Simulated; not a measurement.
Co II, configuration [Ne] 3s2 3p5.75 3d8 4s0.25 (fractional occupations, a model configuration). All-electron calculation, scalar-relativistic Kohn-Sham, LDA (Slater exchange, Perdew-Wang correlation), spin-polarised, spherical densities, finite nucleus; open shells are filled with parallel spins first; Fermi nuclear charge, rms radius 3.7875 fm. Program: a radial shooting solver on a logarithmic mesh with Libxc functionals.

Unscreened Slater integrals over Kohn-Sham orbitals (hartree). They are taken over the spin-up orbitals. Empty in this configuration: 4p.

integral,value
"F0(4s,4s)",0.33981
"F0(4s,3d)",0.42669
"G2(4s,3d)",0.058285
"F0(4s,3p)",0.43932
"G1(4s,3p)",0.025090
"F0(4s,3s)",0.44108
"G0(4s,3s)",0.017872
"F0(4s,4p)",0.29541
"G1(4s,4p)",0.18825
"F0(3d,3d)",0.86611
"F2(3d,3d)",0.38706
"F4(3d,3d)",0.23830
"F0(3d,3p)",0.96791
"F2(3d,3p)",0.44560
"G1(3d,3p)",0.55199
"G3(3d,3p)",0.33143
"F0(3d,3s)",0.98942
"G2(3d,3s)",0.41541
"F0(3d,4p)",0.34350
"F2(3d,4p)",0.072944
"G1(3d,4p)",0.036266
"G3(3d,4p)",0.027967
"F0(3p,3p)",1.1025
"F2(3p,3p)",0.54860
"F0(3p,3s)",1.1297
"G1(3p,3s)",0.74628
"F0(3p,4p)",0.35037
"F2(3p,4p)",0.053127
"G0(3p,4p)",0.012726
"G2(3p,4p)",0.014258
"F0(3s,3s)",1.1594
"F0(3s,4p)",0.35135
"G1(3s,4p)",0.014496
"F0(4p,4p)",0.26589
"F2(4p,4p)",0.13873

Derived for the open shells (J is the average intra-shell exchange parameter used in DFT+U). 3p: J = F2/5 = 0.1097 hartree. 3d: Racah B = F2/49 - 5 F4/441 = 0.005197 hartree, C = 35 F4/441 = 0.01891 hartree, C/B = 3.64, F4/F2 = 0.616, J = (F2 + F4)/14 = 0.04467 hartree.

Time and hardware: the calculation behind this took 0.19 s (wall time) on one thread (processor not recorded).
